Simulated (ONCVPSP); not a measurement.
Pseudopotential generation for Lu: ONCV, LDA (Perdew-Zunger), scalar-relativistic.

Input for ONCVPSP 4.0.1:

```
# ATOM AND REFERENCE CONFIGURATION
# atsym  z   nc   nv     iexc    psfile
  Lu 71.00   12    3        3      upf
#
#   n    l    f
    1    0    2.00
    2    0    2.00
    2    1    6.00
    3    0    2.00
    3    1    6.00
    3    2   10.00
    4    0    2.00
    4    1    6.00
    4    2   10.00
    4    3   14.00
    5    0    2.00
    5    1    6.00
    5    2    1.00
    6    0    1.00
    6    1    1.00
#
# PSEUDOPOTENTIAL AND OPTIMIZATION
# lmax
    2
#
#   l,   rc,      ep,       ncon, nbas, qcut
    0    2.40    0.00    3    6    2.20
    1    2.40    0.00    3    7    3.00
    2    3.25    0.00    4    9    5.30
#
# LOCAL POTENTIAL
# lloc, lpopt,  rc(5),   dvloc0
    1    5    2.40    0.00
#
# VANDERBILT-KLEINMAN-BYLANDER PROJECTORs
# l, nproj, debl
    0    2    3.20
    1    0    2.00
    2    3    0.80
#
# MODEL CORE CHARGE
# icmod, fcfact, rcfact
    3    3.75    1.35
#
# LOG DERIVATIVE ANALYSIS
# epsh1, epsh2, depsh
   -2.00    5.00    0.02
#
# OUTPUT GRID
# rlmax, drl
    6.00    0.01
#
# TEST CONFIGURATIONS
# ncnf
    4
# nvcnf
#   n    l    f
    3
    5    2    1.00
    6    0    2.00
    6    1    0.00
#
    3
    5    2    1.00
    6    0    1.00
    6    1    0.00
#
    3
    5    2    1.00
    6    0    0.00
    6    1    0.00
#
    3
    5    2    0.00
    6    0    2.00
    6    1    0.00
#
```

Command:

```bash
oncvpsp.x < Lu.dat > Lu.out
```

The program printed (shortened: citation, most of the input echo, consistency checks and plot data are left out):

```
[... start of the log left out ...]

    Fraction of norm inside rc  0.170357
    Optimizing pswf for qcut=   2.19 a_B^-1,  ecut=   2.40 Ha
    Residual kinetic energy error=  1.19D-03 Ha

    Energy error per electron        Cutoff
         Ha          eV             Ha
         0.01000     0.27211        1.48
         0.00100     0.02721        2.61
         0.00010     0.00272        6.53
         0.00001     0.00027       32.34

Calculating optimized projector #   2

 for l=   0

    Fraction of norm inside rc  0.147011
    Optimizing pswf for qcut=   2.19 a_B^-1,  ecut=   2.40 Ha
    Residual kinetic energy error=  3.56D-01 Ha

    Energy error per electron        Cutoff
         Ha          eV             Ha
         0.01000     0.27211       17.65
         0.00100     0.02721       29.70
         0.00010     0.00272       39.05
         0.00001     0.00027       58.02

Calculating optimized projector #   1

 for l=   1

    Fraction of norm inside rc  0.042623
    Optimizing pswf for qcut=   2.99 a_B^-1,  ecut=   4.48 Ha
    Residual kinetic energy error=  7.04D-03 Ha
 ERROR pspot:  first pseudo wave function has node,          program will stop
 ERROR pspot: try changing psp parameters for this l
```

The run stopped because the optimised pseudo-wave of the first projector has a node, so the radial equation cannot be inverted for a potential.

The run took about 1 s on one core of a shared server CPU.
